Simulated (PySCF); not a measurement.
Work out the structure from these simulated measurements.

Formula: C9H10O2.

| Item | Value |
| --- | --- |
| 13C NMR | chemical shifts (computed TMS as zero) by class: 172.3 (1 C), 138.8 (1 C), 136.8 (2 C), 135.3 (1 C), 133.5 (2 C), 63.2 (1 C), 16.7 (1 C) ppm [GIAO PBE0/pcSseg-1] |
| 1H NMR | chemical shifts (computed TMS as zero) by class: 8.58 (2 H), 7.82 (1 H), 7.75 (2 H), 4.70 (2 H), 1.41 (3 H) ppm [GIAO PBE0/pcSseg-1] |
| Rotational structure | rotational constants A, B, C: 2.973, 0.617, 0.539 GHz [GFN2-xTB] |
| Dipole | 1.89 D [PBE0/pcSseg-1] |
| NMR, other nuclei | isotropic shieldings of nuclei other than C and H, by class: -71 (1 O), 131 (1 O) ppm [GIAO PBE0/pcSseg-1] |

Gas-phase values; electronic properties from PySCF, density fitting. Levels stand in brackets. Geometry: GFN2-xTB, one conformer, isolated molecule. NMR values are class means; diastereotopic atoms form classes of their own.

Problem. Give a SMILES that accounts for the data.

Solution. Numbering: `[CH3:1][CH2:2][O:3][C:4](=[O:5])[c:6]1[cH:7][cH:8][cH:9][cH:10][cH:11]1`. Its formula, C9H10O2, gives 5 degrees of unsaturation: 1 ring and 4 π bonds in the structure found (Kekulé form). 9 carbons fall into 7 classes; from least to most shielded: ester carbonyl carbon [C4] (172.3 ppm), aromatic CH carbon [C9] (138.8 ppm), aromatic CH carbon [C7/C11] (136.8 ppm, 2 C), substituted aromatic carbon [C6] (135.3 ppm), aromatic CH carbon [C8/C10] (133.5 ppm, 2 C), chain sp3 carbon bound to oxygen [C2] (63.2 ppm), methyl carbon [C1] (16.7 ppm). Hydrogen classes from least to most shielded: 2 H on the ortho carbons, C7/C11 (8.58 ppm), 1 H on the para carbon, C9 (7.82 ppm), 2 H on the meta carbons, C8/C10 (7.75 ppm), 2 H on an sp3 carbon bound to oxygen, C2 (4.70 ppm, a mean of values up to 1.2 ppm apart in this geometry), 3 H on a methyl carbon, C1 (1.41 ppm, a mean of values up to 1.0 ppm apart in this geometry). The other shieldings belong to: -71 ppm, ester carbonyl oxygen [O5]; 131 ppm, ester single-bonded oxygen [O3]. The optimised geometry has point group C1 and is an asymmetric top. Structure: `CCOC(c1ccccc1)=O`. The assignments are read from this structure; whether some other isomer fits the data as well wasn't checked.

The values belong to the conformer `[CH3:1][CH2:2][O:3][C:4](=[O:5])[c:6]1[cH:7][cH:8][cH:9][cH:10][cH:11]1`: C1–C2–O3–C4 82°, C2–O3–C4–O5 2°, O3–C4–C6–C7 176°.

Time and hardware: the PBE0/pcSseg-1 NMR shielding run behind this (21 atoms in its input) took 48 s of wall time on one thread (processor not recorded).
